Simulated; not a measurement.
Program: an electronic-structure code. Geometries: PBE0-D4/def2-TZVP. ΔE: electronic, gas phase. CCSD(T)/CBS is the MP2 limit (def2-TZVPP, def2-QZVPP) plus CCSD(T) − MP2 in def2-TZVPP, frozen cores. This one scheme is used for every species. DFT in def2-TZVPP. Each species was taken in one conformer, which may not be the lowest.

Consider the silylene formation by 1,1-elimination: `C=C[SiH2]N[SiH2]O` → `C=C[SiH2]N` + `O[SiH]`.

```json
{"level": "BHLYP-D4", "ΔE (kJ/mol)": "277.4"}
{"level": "HF/def2-QZVPP", "ΔE (kJ/mol)": "258.7"}
```

(1) What does CCSD(T)/CBS give? (Estimate.)

Largest T1 diagnostic among the species: 0.016.

Results:

(1) The calculation gave: +265.9 kJ/mol. The listed levels differ from it by 11.5, -7.2 kJ/mol.

The D4 term adds +19.9 kJ/mol with B3LYP and +11.3 kJ/mol with PBE0; it sums over pairs of atoms, weighted by their polarisabilities, and B3LYP, whose exchange is more repulsive, gets the larger term. From PBE to PBE0 (25 % exact exchange), in def2-TZVPP and without D4, ΔE moves by +17.9 kJ/mol.

CCSD(T)/CBS has its own doubt, a few kJ/mol and more with outer-core shells, so smaller differences from it don't rank the levels.

B3LYP here is the variant with VWN-RPA as its local correlation; programs differ in this.

Wall-clock times of runs on species here: PBE0-D4/def2-TZVP vibrational analysis (3 runs), 6 s to 5.3 min each. They ran on 2 to 4 threads of AMD EPYC 7R13 or Arm Neoverse V2 (where recorded), plus one NVIDIA H100 GPU for one of the runs. Some shared hosts and GPUs; development build.
